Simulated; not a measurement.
Results of a calculation; reference values are marked as such.
The meitnerium ion Mt3+, 106 electrons, occupied as [Hg] 5f14 6p(1/2: 2, 3/2: 3) 6d(3/2: 4, 5/2: 1) 7s2 (not the ground configuration). Code: a radial shooting solver on a logarithmic mesh with Libxc functionals. Model: Dirac Kohn-Sham, BLYP, spin-unpolarised, spherical densities, finite nucleus; Fermi nuclear charge, rms radius 6.02 fm (estimated from 0.836 A^(1/3) + 0.57 fm). Some entries of the table are withheld. Estimate them.

orbital  occ.  eigenvalue (hartree)  <1/r> (bohr^-1)
1s1/2       2             -6535.187            173.6
2s1/2       2             -1311.090            46.06
2p1/2       2             -1276.095            46.53
2p3/2       4             -934.4021            27.83
3s1/2       2             -349.2791              (1)
3p1/2       2             -332.2241            16.28
3p3/2       4             -250.1462            11.30
3d3/2       4             -223.2924            11.20
3d5/2       6             -208.7805            10.41
4s1/2       2             -98.91508            6.933
4p1/2       2             -90.63832            6.853
4p3/2       4             -67.52243            5.158
4d3/2       4             -54.57771            4.989
4d5/2       6             -50.73555            4.710
4f5/2       6             -33.71419            4.492
4f7/2       8             -32.59723            4.388
5s1/2       2             -25.74743            3.192
5p1/2       2             -22.11029            3.089
5p3/2       4             -15.64662            2.430
5d3/2       4             -10.33595            2.222
5d5/2       6              -9.40669            2.107
6s1/2       2              -5.40362            1.394
6p1/2       2                   (2)            1.282
5f5/2       6              -3.24385            1.706
5f7/2       8              -3.06194            1.661
6p3/2       3                   (3)            1.006
6d3/2       4              -1.44793              (4)
6d5/2       1              -1.33927              (5)
7s1/2       2              -1.31509           0.5638

Answer. 
(1) 3s1/2 <1/r> (bohr^-1): 16.26
(2) 6p1/2 eigenvalue (hartree): -4.14931
(3) 6p3/2 eigenvalue (hartree): -2.88062
(4) 6d3/2 <1/r> (bohr^-1): 0.7715
(5) 6d5/2 <1/r> (bohr^-1): 0.7263

Timing: the calculation behind this needed 0.27 s of wall time on one thread (processor not recorded).
